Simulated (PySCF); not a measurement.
H12CrO6, charge +3, quartet, at a GFN2-xTB geometry (such geometries of metal compounds can be far from the true shape); R2SCAN/STO-3G (PySCF).

This input is right and runs as meant.

Input for PySCF:
```python
from pyscf import gto, scf, dft

mol = gto.M(
    atom='''
Cr   -0.000000   -0.000000    0.000000
O    -0.715446    1.719884   -0.951326
H    -1.525892    1.803323   -1.484173
H    -0.307377    2.603730   -0.953519
O     1.642760    1.079081    0.715409
H     1.704520    1.568876    1.554454
H     2.504909    1.196175    0.278721
O     1.079056   -0.502463   -1.719899
H     1.647835   -1.281620   -1.850724
H     1.117154   -0.005899   -2.556369
O    -1.079056    0.502463    1.719899
H    -1.647835    1.281620    1.850724
H    -1.117154    0.005899    2.556369
O    -1.642760   -1.079081   -0.715409
H    -1.704520   -1.568876   -1.554454
H    -2.504909   -1.196175   -0.278721
O     0.715446   -1.719884    0.951326
H     0.307377   -2.603730    0.953519
H     1.525892   -1.803323    1.484173
''',
    basis='sto-3g',
    charge=3,
    spin=3,
    verbose=4,
)

mf = dft.UKS(mol)
mf.xc = 'r2scan'
mf.kernel()
```

It converges to -1484.79041 Eh.

Edit:
```diff
 mf = dft.UKS(mol)
-mf.xc = 'r2scan'
+mf.xc = 'r2san'
 mf.kernel()
```

Question: What does the program do after this edit?

Answer: The functional is misspelt as r2san. The program stops before any SCF cycle: `KeyError: "LibXCFunctional: name 'R2SAN' not found."`.

Edit:
```diff
 mf = dft.UKS(mol)
-mf.xc = 'r2scan'
+mf0 = mf
+mf = mf0.density_fit(auxbasis='def2-universal-jkfit')
+mf0.xc = 'r2scan'
 mf.kernel()
```

Question: What does the program do after this edit?

Answer: xc was set on the first object after density_fit() had made a second one. The run ends without an error, but with the wrong result: -1479.19051 Eh against -1484.79041 Eh for the correct input (5.60 Eh). Signs: functional in use LDA,VWN in place of r2scan.

Edit:
```diff
     atom='''
-Cr   -0.000000   -0.000000    0.000000
-O    -0.715446    1.719884   -0.951326
-H    -1.525892    1.803323   -1.484173
-H    -0.307377    2.603730   -0.953519
-O     1.642760    1.079081    0.715409
-H     1.704520    1.568876    1.554454
-H     2.504909    1.196175    0.278721
-O     1.079056   -0.502463   -1.719899
-H     1.647835   -1.281620   -1.850724
-H     1.117154   -0.005899   -2.556369
-O    -1.079056    0.502463    1.719899
-H    -1.647835    1.281620    1.850724
-H    -1.117154    0.005899    2.556369
-O    -1.642760   -1.079081   -0.715409
-H    -1.704520   -1.568876   -1.554454
-H    -2.504909   -1.196175   -0.278721
-O     0.715446   -1.719884    0.951326
-H     0.307377   -2.603730    0.953519
-H     1.525892   -1.803323    1.484173
+Cr   -0.00000000   -0.00000000    0.00000000
+O    -0.71544604    1.71988388   -0.95132633
+H    -1.52589161    1.80332323   -1.48417254
+H    -0,30737678    2.60372997   -0.95351863
+O     1.64275972    1.07908079    0.71540933
+H     1.70452027    1.56887622    1.55445361
+H     2.50490896    1.19617468    0.27872071
+O     1.07905646   -0.50246339   -1.71989914
+H     1.64783484   -1.28162020   -1.85072364
+H     1.11715370   -0.00589863   -2.55636868
+O    -1.07905646    0.50246339    1.71989914
+H    -1.64783484    1.28162020    1.85072364
+H    -1.11715370    0.00589863    2.55636868
+O    -1.64275972   -1.07908079   -0.71540933
+H    -1.70452027   -1.56887622   -1.55445361
+H    -2.50490896   -1.19617468   -0.27872071
+O     0.71544604   -1.71988388    0.95132633
+H     0.30737678   -2.60372997    0.95351863
+H     1.52589161   -1.80332323    1.48417254
 ''',
```

Question: What does the program do after this edit?

Answer: A coordinate of atom 4 has a decimal comma. The run doesn't converge: `SCF not converged.`.

Edit:
```diff
 mf.xc = 'r2scan'
+mf.disp = 'd3-bj'
 mf.kernel()
```

Question: What does the program do after this edit?

Answer: The dispersion key is misspelt. The program stops before any SCF cycle: `ValueError: Unknown dispersion version d3-bj.`.
